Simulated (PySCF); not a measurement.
C₄H₉Cl₂Sn, charge +1, singlet, at a GFN2-xTB geometry (such geometries of metal compounds can be far from the true shape) (core potentials on Sn). Base run: DF-BLYP/def2-SV(P) in PySCF.

Input for PySCF:
```python
from pyscf import gto, scf, dft

mol = gto.M(
    atom='''
Sn    0.395545    0.399773    0.527872
C    -0.191902   -1.693886   -0.668961
C    -0.812247   -1.371258   -1.964910
C    -1.220188   -2.732791   -2.621328
C    -2.462903   -3.353755   -2.011978
H     0.785434   -2.175533   -0.715809
H    -0.849993   -2.140077    0.076823
H    -1.718189   -0.769077   -1.862730
H    -0.112006   -0.871065   -2.637430
H    -1.411438   -2.497970   -3.670075
H    -0.383388   -3.430924   -2.581052
H    -3.283670   -2.641396   -1.981135
H    -2.289829   -3.737984   -1.010417
H    -2.774946   -4.192195   -2.631241
Cl    1.486253    0.997226    2.513820
Cl   -0.287181    2.377933   -0.500729
''',
    basis='def2-sv(p)',
    ecp={'Sn': 'def2-sv(p)'},
    charge=1,
    spin=0,
    verbose=3,
)

mf = dft.RKS(mol)
mf.xc = 'blyp'
mf = mf.density_fit(auxbasis='def2-universal-jkfit')
mf.kernel()
```

Each row names what was changed in the base input (with any setting that the change needs).

| change | ΔE vs base (kcal/mol) | <S^2> | SCF cycles | outcome |
|---|---|---|---|---|
| base | 0.000 | 0.000 | 18 | converged |
| charge = 2; multiplicity = 2 | 321.4 | 0.753 | 24 | converged |
| charge = 0; multiplicity = 2 | -145.6 | 0.753 | 18 | converged |
| charge = 1; multiplicity = 3 | … | … | 19 | converged |
| reference = unrestricted | 0.000 | 0.000 | 18 | converged |
| charge = 2; multiplicity = 4; reference = restricted open-shell | - | - | 50 | not converged |
| charge = 0; multiplicity = 2; reference = restricted open-shell | -145.1 | 0.750 | 22 | converged |
| charge = 2; multiplicity = 4 | - | - | 50 | not converged |

**Question.** Some entries are withheld; supply them.

**Answer.** 
- charge = 1; multiplicity = 3, ΔE vs base (kcal/mol): 60.05
- charge = 1; multiplicity = 3, <S^2>: 2.003

Open shells are given as the SCF converged; they aren't shown to be the lowest states, and a large step between rows can be another state.

All states are at the same geometry, so the differences are vertical. Another spin state of an ion may lie lower. Anions depend strongly on diffuse functions, and one that lies above the neutral species isn't bound at this level. A row whose <S^2> is well above S(S+1) is a mixture of spin states.
